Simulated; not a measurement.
Values are calculated unless marked as measured or tabulated.
Rn11+, configuration [Xe] 4f14 5d7 (the NIST ground configuration). Level of theory: scalar-relativistic Kohn-Sham, PBE, spin-polarised, spherical densities, finite nucleus; open shells are filled with parallel spins first (spin-orbit coupling, left out, can overturn this in heavy ions); Fermi nuclear charge, rms radius 5.6915 fm (a radial shooting solver on a logarithmic mesh with Libxc functionals).

Unscreened Slater integrals over Kohn-Sham orbitals (eV). They are taken over the spin-up orbitals.

\begin{tabular}{lr}
integral & value \\ \hline
F0(5d,5d) & 24.808 \\
F2(5d,5d) & 13.311 \\
F4(5d,5d) & 9.1055 \\
F0(5d,5p) & 26.554 \\
F2(5d,5p) & 13.997 \\
G1(5d,5p) & 17.396 \\
G3(5d,5p) & 11.013 \\
F0(5d,5s) & 27.609 \\
G2(5d,5s) & 12.262 \\
F0(5p,5p) & 28.874 \\
F2(5p,5p) & 15.682 \\
F0(5p,5s) & 30.356 \\
G1(5p,5s) & 20.357 \\
F0(5s,5s) & 32.202 \\
\end{tabular}

Derived for the open shells (J is the average intra-shell exchange parameter used in DFT+U). 5d: Racah B = F2/49 - 5 F4/441 = 0.1684 eV, C = 35 F4/441 = 0.7227 eV, C/B = 4.29, F4/F2 = 0.684, J = (F2 + F4)/14 = 1.601 eV.

Cost: the calculation behind this took 0.26 s of wall time on one thread (processor not recorded).
